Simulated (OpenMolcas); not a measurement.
**Pa4+: ligand-field states by method**

Pa4+ with 6 ligands (fluoride, oxide on the axis) in tetragonal octahedral coordination (D4h) at 2.21 Å, the axial distance 2.281 Å. A charge of +0.667 e stands 2.6 Å behind each ligand. Ligand basis ANO-RCC-VDZP.

* Program: OpenMolcas 26.06
* Basis: ANO-RCC-VDZP [8s7p5d3f1g]
* Scalar Hamiltonian: DKH2, point nucleus
* Active space: 1 electron in 7 orbitals (5f)
* State averaging: 2S+1 = 2 odd, 7 roots
* Spin-orbit coupling: state interaction with AMFI integrals over the reference wave functions

I. CASSCF
II. SS-CASPT2, IPEA 0.25 Eh, imaginary shift 0.1 Eh (closed shells correlated: 6s 6p and the ligand valence shells)

Spin-free states (labels of D4, the rotations of D4h) in cm-1, each column counted from its own energy of the first state listed:

```
State  Degeneracy     I    II
  2B1           1     0     0
  2B2           1  2232  2430
   2E           2  2393  2280
   2E           2  6907  7080
  2A2           1  8700  9360
```

From I to II, I's first state of the same spin (2B2) moves from 2232 to 2430 cm-1, by about +200 cm-1. In II another state of that kind comes below it.

χT at 300 K: I 0.18, II 0.19 cm3 K/mol.

Over all roots computed the reference weight is 0.68 in II; a low but even weight reflects the number of correlated electrons. Splittings of an f shell from a small cluster at a set distance can be off by tens of per cent, mostly too small (holds for II). No measured value stands beside these numbers; the geometry was imposed, not optimised, and the real ion may take another.

Time and hardware: of two timed runs behind this (inputs of 7 atoms), the shorter took 22 s of wall time and the longer 30 s, on one thread of Arm Neoverse V1. Launch command: `OMP_NUM_THREADS=1 MOLCAS_MEM=2457 MOLCAS_PROJECT=a pymolcas a.inp > a.log`. The hosts were shared, so the times are rough.
